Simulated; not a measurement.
The numbers below are computed, except where a source is named.
Pa75+, configuration [Ne] 3s2 3p4 (the NIST ground configuration). Level of theory: Dirac Kohn-Sham, BLYP, spin-unpolarised, spherical densities, finite nucleus; open shells fill j = l - 1/2 first; Fermi nuclear charge, rms radius 5.6995 fm (a radial shooting solver on a logarithmic mesh with Libxc functionals).

Radial electron density D(r) = 4 pi r^2 rho(r):

```
   r/bohr * D(r) (the largest magnitude, 154, reaches the edge; | marks zero)
  0.00117 |        *
 0.001452 |           *
 0.001802 |               *
 0.002236 |                    *
 0.002753 |                         *
 0.003417 |                              *
  0.00424 |                                    *
 0.005263 |                                          *
 0.006531 |                                              *
 0.008106 |                                                 *
  0.01006 |                                                *
  0.01239 |                                              *
  0.01537 |                                           *
  0.01908 |                                         *
  0.02368 |                                           *
  0.02939 |                                                 *
  0.03648 |                                                      *
  0.04527 |                                                     *
  0.05574 |                                            *
  0.06917 |                              *
  0.08585 |                     *
   0.1066 |                   *
   0.1322 |                   *
   0.1641 |              *
   0.2037 |      *
   0.2508 | *
   0.3113 *
   0.3863 *
   0.4794 *
```

D(r) has 3 maxima, at r = 0.00892, 0.0402, 0.120 bohr, and minima at 0.0192, 0.0999 bohr, inside which lie 2.14, 10.72 electrons.

Time and hardware: the calculation behind this took 0.05 s (wall time) on one thread (processor not recorded).
